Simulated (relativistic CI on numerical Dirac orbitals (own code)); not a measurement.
## Energy levels of No⁷²⁺

Calculated at this level of theory: Dirac-Coulomb-Breit CI, orbitals from a KLI potential per configuration, QED by a radiative potential, unscaled Slater integrals (own radial code, finite nucleus).

Configurations in the expansion (outside the closed core [Ar]): 3d10 4s2, 3d10 4s 4p, 3d10 4p2, 3d10 4s 4d, 3d10 4s 4f, 3d10 4d2, 3d10 4p 4d, 3d10 4f2, 3d10 4p 4f, 3d10 4d 4f, 3d10 4s 5s, 3d10 4s 5p, 3d10 4s 5d, 3d10 4s 5f, 3d10 4s 5g, 3d10 4s 6s, 3d10 4s 6p, 3d9 4s2 4p, 3d10 4s 6d, 3d10 4s 6f, 3d10 4s 7s, 3d9 4s2 4d, 3d9 4s2 4f, 3d9 4s2 5s, 3d9 4s2 5p, 3d9 4s2 5d. Double excitations out of closed p, d and f shells are left out; levels of such configurations are missing from the list, as are those of other unlisted configurations, and high levels can miss mixing partners. These lack a partner that the ground configuration has and come out too high: 3d9 4s2 4p, 3d9 4s2 4d, 3d9 4s2 4f, 3d9 4s2 5s, 3d9 4s2 5p.

```tsv
No.	Configuration	Term	J	E (10³ cm⁻¹)	%	Lifetime (s)
1	3d10 4s2	1S	0	0.0	100	
2	3d10 4s 4p	3P°	0	1283.6	100	
3	3d10 4s 4p	3P°	1	1389.6	70	1.83e-11
4	3d10 4p2	3P	0	2912.1	68	3.48e-12
5	3d10 4s 4p	3P°	2	5851.3	100	1.03e-09
6	3d10 4s 4p	1P°	1	6063.4	69	8.07e-14
7	3d10 4p2	3P	1	7385.6	100	1.06e-13
8	3d10 4p2	1D	2	7400.6	63	1.84e-13
9	3d10 4s 4d	3D	1	7963.5	100	8.57e-14
10	3d10 4s 4d	3D	2	8034.0	68	6.60e-14
11	3d10 4s 4d	3D	3	8845.9	100	7.24e-13
12	3d10 4s 4d	1D	2	8954.5	67	5.46e-13
13	3d10 4p 4d	3F°	2	9311.5	75	6.11e-12
14	3d10 4p 4d	3D°	1	9544.0	51	6.47e-14
15	3d10 4p 4d	3P°	2	10323.2	48	6.75e-13
16	3d10 4p 4d	3F°	3	10332.4	47	8.42e-13
17	3d10 4s 4f	3F°	2	10995.9	100	9.08e-13
18	3d10 4s 4f	3F°	3	11014.2	69	1.15e-12
19	3d10 4s 4f	3F°	4	11265.0	100	1.97e-12
20	3d10 4s 4f	1F°	3	11330.1	68	1.61e-12
21	3d10 4p2	3P	2	11976.3	65	5.46e-14
22	3d10 4p2	1S	0	12091.1	67	5.63e-14
23	3d10 4p 4f	3G	3	12406.6	73	8.79e-13
24	3d10 4p 4f	3F	2	12495.0	46	7.78e-13
25	3d10 4p 4f	3D	3	12725.3	53	1.46e-12
26	3d10 4p 4f	3G	4	12738.4	42	1.86e-12
27	3d10 4p 4d	3D°	2	13973.1	52	4.87e-14
28	3d10 4p 4d	3P°	0	14014.1	100	4.92e-14
29	3d10 4p 4d	3P°	1	14030.5	57	4.90e-14
30	3d10 4p 4d	3F°	3	14039.6	51	4.91e-14
31	3d10 4p 4d	3F°	4	14765.2	100	1.12e-13
32	3d10 4p 4d	3P°	2	14844.6	44	9.91e-14
33	3d10 4p 4d	3D°	3	14981.7	65	8.81e-14
34	3d10 4p 4d	1P°	1	15029.0	63	9.31e-14
35	3d10 4d2	3F	2	16020.6	70	4.41e-14
36	3d10 4d2	3P	0	16145.1	65	4.45e-14
37	3d10 4d2	3F	3	16844.5	76	8.81e-14
38	3d10 4d2	1G	4	16848.4	51	9.67e-14
39	3d10 4d2	3P	2	16904.2	38	8.39e-14
40	3d10 4d2	3P	1	16959.5	100	7.81e-14
41	3d10 4p 4f	3F	3	16997.8	33	9.02e-14
42	3d10 4p 4f	3D	2	17037.2	39	9.06e-14
43	3d10 4p 4f	3D	1	17048.4	100	9.56e-14
44	3d10 4p 4f	3G	4	17115.5	38	9.11e-14
45	3d10 4p 4f	3G	5	17255.9	100	1.12e-13
```

Energies count from the lowest computed level; ° marks odd parity; lifetimes are radiative, by E1, M1, E2, M2, E3 decay to levels of this space only; some are left blank where a channel outside the calculation adds to the decay or the decay crosses a small, uncertain gap.

The mean weight of the leading LS term, summed over parents, in these 45 levels is 70 %, and that of the leading jj configuration (from the same eigenvectors) 96 %, so jj coupling describes them better and the LS labels are nominal.

At this charge energies of transitions that change n are usually good to better than 1 %, and those within a shell (Δn = 0) to a few per cent.

LS names give the leading component of a level, which can be under half, so a name can repeat, a term be missing and a line seem to break the LS rules.

Run time: the calculation behind this took 1.7 s on one thread of Arm Neoverse V2. The host was shared with other jobs.
